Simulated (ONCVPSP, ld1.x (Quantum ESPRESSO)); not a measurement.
## Pseudopotentials across the periodic table

Generated with ld1.x 7.5 (TM, RRKJ, ultrasoft, PAW), atompaw 4.2 or ONCVPSP 4.0.1. The cutoff is in Ry: for ld1.x and atompaw files where the sum of valence levels is converged to 10 mRy in a Bessel basis, for ONCV files where the hardest occupied wave has 1 mHa per electron of residual kinetic energy. The error is the largest all-electron minus pseudo excitation energy over each file’s own test configurations (ionisations up to +4, promotions, holes and added fractions of an electron), all of which were solved. The labels leave out finer settings (local radius, basis sizes, second energies), which also bear on the numbers. Spin-polarised tests are not counted. The rows are a selection from randomly drawn settings: files with unsolved tests, undetermined cutoffs or missed reference levels are left out.

A true bound ghost makes a file unfit for plane-wave use even where its test errors are small: the radial tests pick states by their node count and pass the ghost by.

| element | potential | cutoff (Ry) | largest error (meV) | bound ghosts |
| --- | --- | --- | --- | --- |
| P | ONCV, LDA (Perdew-Zunger), non-relativistic, rc 1.05/0.85/1.00 (spd), local smoothed, core correction yes, reference 2s2 2p6 3s2 3p3, qcut 14.3/15.6/9.1, projectors 2/2/2 | 206 | +604 | none |
| Sc | ONCV, LDA (Perdew-Wang 92), fully relativistic, rc 1.75/2.30/2.00 (spd), local smoothed, core correction yes, reference 3s2 3p6 3d1 4s1 4p1, qcut 8.2/7.6/6.9, projectors 2/2/2 | 38 | +106 | none |
| V | ONCV, PBEsol, scalar-relativistic, rc 3.05/1.00/1.70 (spd), local smoothed, core correction yes, reference 3p6 3d3 4s2, qcut 2.3/9.1/10.1, projectors 3/3/3 | 74 | +57 | s |
| Po | ONCV, BLYP, scalar-relativistic, rc 1.20/1.60/1.80/1.80 (spdf), local smoothed, core correction yes, reference 5s2 5p6 5d10 6s2 6p3, qcut 8.8/8.4/9/5.7, projectors 3/2/2/3 | 71 | -22 | s |
| At | ONCV, PBE, scalar-relativistic, rc 1.25/1.60/1.75 (spd), local smoothed, core correction yes, reference 5s2 5p6 5d10 6s2 6p5, qcut 8.8/8.2/7.5, projectors 2/2/2 | 69 | -351 | none |

(1) Fill in the row for Ru: TM, LDA (PZ), scalar-relativistic, rc 2.10/3.20/2.05 (spd), local smoothed, core correction yes, reference 4d7 5s1 5p0.

Answers

(1) cutoff 45 Ry, largest error -328 meV, bound ghosts: s.

Run times: 6 timed runs behind this took 2.5 to 7.3 s of wall time each (median 6.5 s), on one thread (processor not recorded).
